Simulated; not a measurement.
The numbers below are computed, except where a source is named.
Species: No III. Configuration: [Xe] 4f14 5d10 5f14 6s1.75 6p6 7p0.25 (fractional occupations, a model configuration). Code: a radial shooting solver on a logarithmic mesh with Libxc functionals. Model: scalar-relativistic Kohn-Sham, BP86, spin-polarised, spherical densities, finite nucleus; open shells are filled with parallel spins first (spin-orbit coupling, left out, can overturn this in heavy ions); Fermi nuclear charge, rms radius 5.9 fm (estimated from 0.836 A^(1/3) + 0.57 fm).

Normalised radial functions P(r) = r R(r), r in bohr:

r	5f down	7s up
0.0005792	0.0000	0.0247
0.0009436	0.0000	0.0327
0.001537	0.0000	0.0418
0.002484	0.0000	0.0501
0.004047	0.0000	0.0539
0.006593	0.0001	0.0454
0.01074	0.0003	0.0152
0.01736	0.0019	-0.0362
0.02827	0.0095	-0.0777
0.04606	0.0426	-0.0346
0.07444	0.1499	0.0871
0.1213	0.3848	0.0545
0.1975	0.5669	-0.1457
0.3218	0.1743	0.0581
0.5201	-0.7124	0.1587
0.8472	-1.0533	-0.2957
1.38	-0.6629	-0.0522
2.23	-0.2511	0.5816
3.634	-0.0515	0.5448
5.919	-0.0041	0.1409
9.643	-0.0001	0.0062

5f down: eigenvalue -22.916 eV, 1 radial node at r = 0.356 bohr, <r> = 1.04 bohr, 90 % of the charge inside 1.67 bohr. 7s up (empty): eigenvalue -16.987 eV, 6 radial nodes at r = 0.0126, 0.0532, 0.137, 0.298, 0.621, 1.43 bohr, <r> = 3.12 bohr, 90 % of the charge inside 4.49 bohr.

Time and hardware: the run behind this took 0.47 s of wall time on one thread of Intel Xeon Platinum 8488C. The host was shared with other jobs, which can slow a run.
